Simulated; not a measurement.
Results of a calculation; reference values are marked as such.
All-electron atom: neutral sulfur in [Ne] 3s2 3p3 4s1 (not the ground configuration). Code: a radial shooting solver on a logarithmic mesh with Libxc functionals. Model: Dirac Kohn-Sham, Wu-Cohen GGA, spin-unpolarised, spherical densities, finite nucleus; open shells are shared between the two j in proportion to 2j + 1; Fermi nuclear charge, rms radius 3.2611 fm.

X-ray form factor f0, the Fourier transform of the density (f0(0) = 16):

| sin(theta)/lambda (1/angstrom) | f0 (electrons) |
|---|---|
| 0.05 | 15.099 |
| 0.1 | 13.630 |
| 0.15 | 12.311 |
| 0.2 | 11.073 |
| 0.25 | 9.986 |
| 0.3 | 9.109 |
| 0.4 | 7.877 |
| 0.5 | 7.002 |
| 0.6 | 6.229 |
| 0.8 | 4.774 |
| 1 | 3.566 |
| 1.25 | 2.537 |
| 1.5 | 1.941 |
| 2 | 1.413 |

Cost: the run behind this took 0.07 s (wall time) on one thread (processor not recorded).
